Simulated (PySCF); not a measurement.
Al(F)(Et)(OH) (C2H6AlFO), SMILES [Al]([F])([CH2]C)[OH].

The structure is a stationary point at B3LYP-D3(BJ)/def2-SVP. The values are those of a single conformer.

Two levels are set side by side: PBE/def2-TZVP (PySCF) and ωB97X/def2-TZVP (PySCF). Same geometry, gas phase. Differences are taken from unrounded values.

| quantity | ωB97X | PBE | PBE minus ωB97X |
|---|---|---|---|
| orbital gap (eV) | 12.24 | 5.76 | -6.48 |
| highest occupied level (eV) | -10.60 | -6.88 | 3.72 |
| lowest empty level (eV) | 1.64 | -1.12 | -2.76 |
| dipole moment (D) | 0.70 | 0.80 | 0.10 |
| mean polarisability (bohr³) | 49.1 | 52.7 | 3.6 |

Without exact exchange PBE keeps part of each electron's self-repulsion, which lifts occupied levels and narrows the gap. Loosely held outer electrons make PBE densities more polarisable. Differences between two approximate levels are no errors against the true value.

Rough cost on one machine, each run with all the roots and properties that it gave: ωB97X against PBE within a factor of 2.
